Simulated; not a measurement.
`C[N](C)[AlH][NH2]` + `O[SiH]` → `C[N](C)[AlH2]` + `N[Si]O`  (redistribution)

Computed with an electronic-structure code on PBE0-D4/def2-TZVP structures; ΔE is electronic, products minus reactants. CBS: MP2 limit from def2 TZ/QZ plus the TZ coupled-cluster correction, frozen cores. This one scheme is used for every species. DFT in def2-TZVPP. B3LYP here is the variant with VWN-RPA as its local correlation; programs differ in this. One conformer a species, not always the lowest.

```tsv
level	ΔE (kJ/mol)	difference from CCSD(T)/CBS
PBE0-D4	-37.5	-5.5
B3LYP-D4	-35.4	-3.4
r2SCANh-D4	-36.7	-4.7
r2SCAN0-D4	-36.5	-4.5
BHLYP-D4	-34.3	-2.3
ωB97M-V	-36.5	-4.5
BLYP	-36.0	-4.0
LC-ωPBE	-35.3	-3.3
MP2/def2-TZVPP	-33.8	-1.8
SCS-MP2/def2-TZVPP	-31.8	0.2
CCSD(T)/CBS	-32.0	0
```

Largest T1 diagnostic among the species: 0.016.

At CCSD(T), def2-SVP lies +5.3 kJ/mol from the extrapolated value and def2-TZVPP +0.9 kJ/mol. Leaving LDA and LC-ωPBE aside and taking each functional with its dispersion term where it has one, the values, not all of them listed here, spread over 8.8 kJ/mol, from B97M-V to BHLYP-D4. LDA lies −6.0 kJ/mol from PBE without D4.

CCSD(T)/CBS has its own doubt, a few kJ/mol and more with outer-core shells, so smaller differences from it don't rank the levels.

Wall times of runs on species here (4 to 14 atoms): LC-wPBE/def2-TZVPP single point (3 runs), 0.4 to 5.5 s each; PBE0-D4/def2-TZVP vibrational analysis (4 runs), 6 s to 5.2 min each. They ran on 2 to 4 threads of various AMD EPYC, Arm Neoverse and Intel Xeon processors (where recorded). Some hosts were shared, so the times are rough. The program was a development build.
